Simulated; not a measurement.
Reaction (redistribution): `[CH3][K]` + `O/C=C/BF` → `[F][K]` + `CB/C=C/O`

Calculated with an electronic-structure code (gas phase, PBE0-D4/def2-TZVP geometries, no zero-point term in ΔE). CBS: MP2 limit from def2 TZ/QZ plus the TZ coupled-cluster correction, frozen cores. Double bonds are as drawn, so ΔE can hold a change between cis and trans. Functionals use def2-TZVPP. For K outer-core shells are correlated without core-valence functions, which leaves a few kJ/mol of doubt a bond. Scalar relativity is left out up to krypton. Each species was taken in one conformer, which may not be the lowest.

CCSD(T)/CBS gives -88.5 kJ/mol.

(1) Another level gave -80.2 kJ/mol. Which?
A. PBE0/def2-TZVPP
B. CCSD/def2-TZVPP
C. r2SCAN0/def2-TZVPP
D. LC-ωPBE/def2-TZVPP

Largest T1 diagnostic among the species: 0.017.

Answers

(1) A. PBE0 -80.2, CCSD/def2-TZVPP -72.3, r2SCAN0 -84.9, LC-ωPBE -97.0 kJ/mol.

Leaving LDA and LC-ωPBE aside and taking each functional with its dispersion term where it has one, the values, not all of them listed here, spread over 15.4 kJ/mol, from ωB97X-V to BLYP-D4. The D4 term adds −3.4 kJ/mol with B3LYP and −2.0 kJ/mol with PBE0; it sums over pairs of atoms, weighted by their polarisabilities, and B3LYP, whose exchange is more repulsive, gets the larger term.

B3LYP here is the variant with VWN-RPA as its local correlation; programs differ in this.

CCSD(T)/CBS has its own doubt, a few kJ/mol and more with outer-core shells, so smaller differences from it don't rank the levels.

Wall times of runs on species here (2 to 12 atoms): PBE0-D4/def2-TZVPP single point (4 runs), 0.4 to 2.4 s each; LC-wPBE/def2-TZVPP single point (2 runs), 1.2 to 2.3 s each; PBE0-D4/def2-TZVP relaxation (4 runs), 1.5 to 29 s each; PBE0-D4/def2-TZVP vibrational analysis (4 runs), 3.5 s to 1.8 min each. They ran on 2 to 4 threads of Arm Neoverse V2 or Intel Xeon 6975P-C (where recorded). Some hosts were shared with other jobs. The program was a development build.
